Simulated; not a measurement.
Mulliken charges of `[CH3][Zn][CH2]F` from PBE/def2-TZVPP (PBE0-D4/def2-TZVP geometry).

```
atom   x (Å)   y (Å)   z (Å)  charge (e)
  C1  -0.617   1.540  -1.050      -0.431
 Zn2  -0.025   0.039   0.026       0.230
  C3   0.592  -1.499   1.093      -0.057
  F4   1.348  -2.356   0.277      -0.228
  H5  -0.244   1.455  -2.074       0.102
  H6  -0.255   2.485  -0.638       0.101
  H7  -1.708   1.586  -1.093       0.101
  H8  -0.233  -2.090   1.507       0.091
  H9   1.230  -1.206   1.934       0.091
```

Q: By hand: the dipole of these point charges (1 e Å = 4.8032 D).

A: Σ q r = (-0.213, 0.227, 0.260) e Å, of length 0.406 e Å = 1.95 D.

Q: How does the dipole of the full density compare? (Estimate.)

A: the program gave: (-0.197, 0.254, 0.149) e Å, 1.70 D; the point charges give 1.15 times that, at 16° from its direction.

Point charges leave out the atoms' own dipoles, such as those of lone pairs, and Mulliken's split depends on the basis, so the close match here is no proof of good charges.

Wall times of runs on this molecule (9 atoms): PBE0-D4/def2-TZVPP single point, 1.7 s; PBE0-D4/def2-TZVP relaxation, 12 s. They ran on 4 threads of Intel Xeon 6975P-C. The hosts were shared with other jobs. The program was a development build.
